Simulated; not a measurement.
Reactions of `C[NH][GeH2][NH]C`.

Gas-phase electronic energies from the program, PBE0-D4/def2-TZVP geometries. CCSD(T)/CBS is the MP2 limit (def2-TZVPP, def2-QZVPP) plus CCSD(T) − MP2 in def2-TZVPP, frozen cores. This one scheme is used for every species. DFT in def2-TZVPP. B3LYP here is the variant with VWN-RPA as its local correlation; programs differ in this. Elements past krypton have def2 core potentials. For Ge, Te outer-core shells are correlated without core-valence functions, which leaves a few kJ/mol of doubt a bond. Scalar relativity is left out up to krypton. Each species was taken in one conformer, which may not be the lowest. Close contacts that the SMILES don't draw, and that count in the energies: Cl···Al 2.70 Å in `[NH2][AlH][CH2]Cl`.

```tsv
reaction	B3LYP-D4 (eV)	PBE0-D4 (eV)	ωB97X-V (eV)	ωB97M-V (eV)
`C[NH][GeH2][NH]C` + CH₄ → `C[NH][GeH2][CH3]` + CH₃NH₂	0.37	0.31	0.34	0.33
`C[NH][GeH2][NH]C` → `C[NH][GeH3]` + `C=N`	1.38	1.57	1.51	1.46
`C[NH][GeH2][NH]C` + `FBF` → `C[NH][GeH2][F]` + `CNBF`	-0.52	-0.51	-0.52	-0.51
`C[NH][GeH2][NH]C` + `[NH2][AlH][CH2]Cl` → `C[NH][GeH2][Cl]` + `CN[CH2][AlH][NH2]`	-0.68	-0.70	-0.67	-0.66
`C[NH][GeH2][NH]C` + `C[CH2][GeH3]` → `C[NH][GeH2][CH3]` + `CN[CH2][GeH3]`	0.53	0.50	0.52	0.52
`C[NH][GeH2][NH]C` → `[GeH2]` + `CNNC`	3.16	3.33	3.36	3.25
`C[NH][GeH2][NH]C` + H–F → `C[NH][GeH2][F]` + CH₃NH₂	-0.72	-0.65	-0.74	-0.71
`C[NH][GeH2][NH]C` + HCl → `C[NH][GeH2][Cl]` + CH₃NH₂	-0.83	-0.84	-0.82	-0.82
`C[NH][GeH2][NH]C` + `B1C=C1` → `C[NH][GeH3]` + `CNC1=CB1`	-0.02	-0.09	0.04	0.06
`C[NH][GeH2][NH]C` + `OC[TeH]` → `C[NH][GeH2][OH]` + `CNC[TeH]`	-0.49	-0.49	-0.53	-0.52
```

(1) Give the CCSD(T)/CBS values in the same order. (Best estimate.)

Largest T1 diagnostic: 0.013, for `FBF`.

Results:

(1) The calculation gave: 0.34, 1.46, -0.45, -0.61, 0.55, 3.44, -0.61, -0.77, 0.14, -0.54 eV.

Wall-clock times of runs on species here (2 to 15 atoms): PBE0-D4/def2-TZVPP single point (23 runs), 0.15 to 14 s each on 2 to 4 threads, plus one NVIDIA H100 GPU for one of the runs; PBE0-D4/def2-TZVP vibrational analysis (19 runs), 1.2 s to 3.7 min each on 2 to 4 threads. They ran on various AMD EPYC, Arm Neoverse and Intel Xeon processors (where recorded). Some hosts and some GPUs were shared with other jobs. The program was a development build.
